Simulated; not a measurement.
A set of 12 reactions (isomerisation), with CCSD(T)/CBS values in kJ/mol:

```csv
reaction,ΔE
`OC#C[SiH3]` → `O=C=C[SiH3]`,-124.7
`BNCS` → `BSCN`,50.8
`N[Si]1(F)COC1` → `O=CNC(F)[SiH3]`,223.7
`O[SiH2][SiH2]CCl` → `O[SiH]([SiH3])CCl`,-14.8
`BNCS` → `CB(N)S`,-185.1
`BB(CF)[SiH2]O` → `BBO[SiH](C)F`,-386.8
`CC(C)=CF` → `C/C=C(/C)F`,-11.3
`FBC[SiH3]` → `B[SiH2]CF`,308.9
`F[CH]([GaH2])[SiH2]Cl` → `C[SiH2][Ga]([F])[Cl]`,-284.0
`[CH3][GeH]([F])[CH2]F` → `FC[CH2][GeH2][F]`,9.6
`BC1=C(S)C1` → `BC1=C(C)S1`,-36.3
`O=C[SiH]1N[SiH2]1` → `[SiH3]OC1=N[SiH2]1`,-5.5
```

Gas-phase electronic energies from the program, PBE0-D4/def2-TZVP geometries. CBS: MP2 limit from def2 TZ/QZ plus the TZ coupled-cluster correction, frozen cores. Functionals use def2-TZVPP. For Ga, Ge outer-core shells are correlated without core-valence functions, which leaves a few kJ/mol of doubt a bond. Scalar relativity is left out up to krypton. One conformer a species, not always the lowest.

Problem. Give the mean, mean absolute and largest difference (level minus CCSD(T)/CBS, kJ/mol) for: PBE0-D4, ωB97X-V, ωB97M-V, B2PLYP, r2SCAN, PBE0, HF/def2-TZVPP, MP2/def2-TZVPP, SCS-MP2/def2-TZVPP, CCSD(T)/def2-TZVPP, HF/def2-QZVPP, SCS-MP2/def2-QZVPP, MP2/CBS(def2), CCSD/CBS(def2). (Best estimate.)

Solution. Computed: 
```json
{"level": "PBE0-D4", "mean": "0.0", "mean absolute": "7.9", "largest": "27.7"}
{"level": "ωB97X-V", "mean": "-0.5", "mean absolute": "6.9", "largest": "-18.0"}
{"level": "ωB97M-V", "mean": "0.2", "mean absolute": "4.2", "largest": "-11.1"}
{"level": "B2PLYP", "mean": "-2.8", "mean absolute": "4.3", "largest": "-20.1"}
{"level": "r2SCAN", "mean": "-3.2", "mean absolute": "7.3", "largest": "-22.6"}
{"level": "PBE0", "mean": "-0.3", "mean absolute": "8.0", "largest": "26.4"}
{"level": "HF/def2-TZVPP", "mean": "-5.7", "mean absolute": "10.1", "largest": "-28.5"}
{"level": "MP2/def2-TZVPP", "mean": "-1.6", "mean absolute": "5.7", "largest": "16.2"}
{"level": "SCS-MP2/def2-TZVPP", "mean": "-1.6", "mean absolute": "5.1", "largest": "-12.4"}
{"level": "CCSD(T)/def2-TZVPP", "mean": "-1.2", "mean absolute": "2.9", "largest": "-12.1"}
{"level": "HF/def2-QZVPP", "mean": "-5.8", "mean absolute": "10.3", "largest": "-25.2"}
{"level": "SCS-MP2/def2-QZVPP", "mean": "-1.0", "mean absolute": "3.8", "largest": "-13.0"}
{"level": "MP2/CBS(def2)", "mean": "-0.4", "mean absolute": "5.7", "largest": "15.5"}
{"level": "CCSD/CBS(def2)", "mean": "0.7", "mean absolute": "1.8", "largest": "6.4"}
```

The largest T1 diagnostic in the set is 0.018, for `BC1=C(C)S1` (customary mark 0.02).

CCSD(T)/CBS is a level of theory with its own doubt, and the functionals carry their triple-zeta basis error, so these figures describe this set and don't rank the functionals.

Wall-clock times of runs on species here (8 to 13 atoms): PBE0-D4/def2-TZVPP single point (23 runs), 1.2 to 6.5 s each on 2 to 4 threads; wB97X-V/def2-TZVPP single point (23 runs), 2.9 to 14 s each on 2 to 4 threads; wB97M-V/def2-TZVPP single point (23 runs), 4.2 to 21 s each on 2 to 4 threads; MP2/def2-QZVPP single point (23 runs), 7.5 to 45 s each on 2 to 4 threads, plus one NVIDIA H100 GPU for one of the runs; CCSD(T)/def2-TZVPP single point (23 runs), 6 s to 18 min each on 2 to 4 threads, plus one NVIDIA H100 GPU for one of the runs; PBE0-D4/def2-TZVP vibrational analysis (13 runs), 74 s to 3.9 min each on 2 to 4 threads, plus one NVIDIA H100 GPU for one of the runs. They ran on various AMD EPYC, Arm Neoverse and Intel Xeon processors (where recorded). Some hosts and some GPUs were shared with other jobs. The program was a development build.
